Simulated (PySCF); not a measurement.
Species: C₆H₃N.
Structure used (PBE0-D3(BJ)/def2-SVP), in Å, numbered top down from 1:
```xyz
10
C6H3N angstrom
C     -1.4529    2.2918    0.0256
C     -1.2931    1.1060    0.1957
C     -1.1029   -0.3281    0.4022
C      0.2895   -0.7502    0.3088
C      1.4466   -1.1109    0.2347
C      2.7556   -1.5238    0.1530
N      3.8613   -1.8769    0.0856
H     -1.5976    3.3457   -0.1257
H     -1.6970   -0.8946   -0.3372
H     -1.4964   -0.6186    1.3928
```

Level: B3LYP/def2-SVPD in PySCF, non-relativistic, on one gas-phase PBE0-D3(BJ)/def2-SVP geometry that isn't relaxed in the solvent. The solvent is an IEF-PCM continuum (cavity from Bondi-type radii × 1.2), and excitations are vertical TDDFT with non-equilibrium linear response and a frozen core. Specific hydrogen bonds and non-electrostatic terms are outside this model.

Gas-phase singlets (H = HOMO, L = LUMO):

```
state  E (eV)  λ (nm)      f    leading configurations
   S1   5.040     246  0.000        H→L 59%, H-2→L 25%
   S2   5.230     237  0.001      H→L+1 35%, H-1→L 34%
   S3   5.259     236  0.000  H-1→L+1 58%, H-3→L+1 26%
   S4   5.843     212  0.000        H-2→L 67%, H→L 27%
   S5   5.969     208  0.058      H-1→L 38%, H-3→L 30%
```

Question: How does the list change in cyclohexane (ε = 2.017)?

Answer: 
```json
{"state": "S1", "E (eV)": "5.016", "λ (nm)": "247", "f": "0.000", "leading configurations": "H→L 57%, H-2→L 32%", "change by rank (eV)": "-0.024"}
{"state": "S2", "E (eV)": "5.207", "λ (nm)": "238", "f": "0.002", "leading configurations": "H→L+1 33%, H-1→L 26%", "change by rank (eV)": "-0.023"}
{"state": "S3", "E (eV)": "5.247", "λ (nm)": "236", "f": "0.000", "leading configurations": "H-1→L+1 48%, H-3→L+1 40%", "change by rank (eV)": "-0.012"}
{"state": "S4", "E (eV)": "5.749", "λ (nm)": "216", "f": "0.000", "leading configurations": "H-2→L 63%, H→L 33%", "change by rank (eV)": "-0.094"}
{"state": "S5", "E (eV)": "5.846", "λ (nm)": "212", "f": "0.087", "leading configurations": "H-1→L 50%, H→L+1 26%", "change by rank (eV)": "-0.123"}
```

Question: How does the list change in chloroform (ε = 4.711)?

Answer: 
| state | E (eV) | λ (nm) | f | leading configurations | change by rank (eV) |
| --- | --- | --- | --- | --- | --- |
| S1 | 4.991 | 248 | 0.000 | H→L 57%, H-2→L 34% | -0.049 |
| S2 | 5.189 | 239 | 0.002 | H→L+1 34%, H-3→L 25% | -0.041 |
| S3 | 5.239 | 237 | 0.000 | H-3→L+1 49%, H-1→L+1 42% | -0.020 |
| S4 | 5.686 | 218 | 0.000 | H-2→L 62%, H→L 34% | -0.157 |
| S5 | 5.768 | 215 | 0.088 | H-1→L 55%, H→L+1 27% | -0.201 |

Question: How do the frontier levels move from gas to chloroform?

Answer: 
```json
{"orbital": "LUMO+2", "gas (eV)": "-0.10", "solvent (eV)": "0.20", "change (eV)": "+0.30", "Löwdin shares, gas": "C3 21 %, C4 15 %, C2 14 %, H10 11 %", "Löwdin shares, solvent": "C3 17 %, C4 16 %, C2 14 %, C1 13 %"}
{"orbital": "LUMO+1", "gas (eV)": "-1.60", "solvent (eV)": "-1.60", "change (eV)": "0.00", "Löwdin shares, gas": "C4 24 %, N7 24 %, C6 20 %, C5 19 %", "Löwdin shares, solvent": "N7 25 %, C4 25 %, C6 21 %, C5 18 %"}
{"orbital": "LUMO", "gas (eV)": "-1.68", "solvent (eV)": "-1.69", "change (eV)": "-0.01", "Löwdin shares, gas": "C4 24 %, N7 23 %, C5 19 %, C6 19 %", "Löwdin shares, solvent": "N7 24 %, C4 24 %, C6 20 %, C5 18 %"}
{"orbital": "HOMO", "gas (eV)": "-8.11", "solvent (eV)": "-7.94", "change (eV)": "+0.17", "Löwdin shares, gas": "C1 24 %, C2 22 %, C5 13 %, C4 12 %", "Löwdin shares, solvent": "C1 31 %, C2 28 %, C5 8 %, C3 8 %"}
{"orbital": "HOMO-1", "gas (eV)": "-8.26", "solvent (eV)": "-8.14", "change (eV)": "+0.12", "Löwdin shares, gas": "C2 24 %, C1 24 %, C4 16 %, C5 14 %", "Löwdin shares, solvent": "C2 35 %, C1 35 %, C4 9 %, C5 7 %"}
{"orbital": "HOMO-2", "gas (eV)": "-8.57", "solvent (eV)": "-8.51", "change (eV)": "+0.06", "Löwdin shares, gas": "C2 20 %, C1 19 %, C4 17 %, C5 14 %", "Löwdin shares, solvent": "C4 23 %, C5 20 %, N7 16 %, C2 14 %"}
{"orbital": "HOMO-3", "gas (eV)": "-8.60", "solvent (eV)": "-8.53", "change (eV)": "+0.07", "Löwdin shares, gas": "C2 20 %, C1 19 %, C4 16 %, C5 13 %", "Löwdin shares, solvent": "C4 24 %, C5 21 %, N7 16 %, C6 10 %"}
```

The HOMO–LUMO gap goes from 6.43 to 6.25 eV. Rows go by rank; for HOMO-3, HOMO-2, HOMO-1 and HOMO the atom shares or the degeneracy differ between the runs, so the row needn't follow one orbital.

The run took about 19 s of CPU time (one thread, shared machine). This is the whole response run at B3LYP/def2-SVPD in chloroform, SCF included.
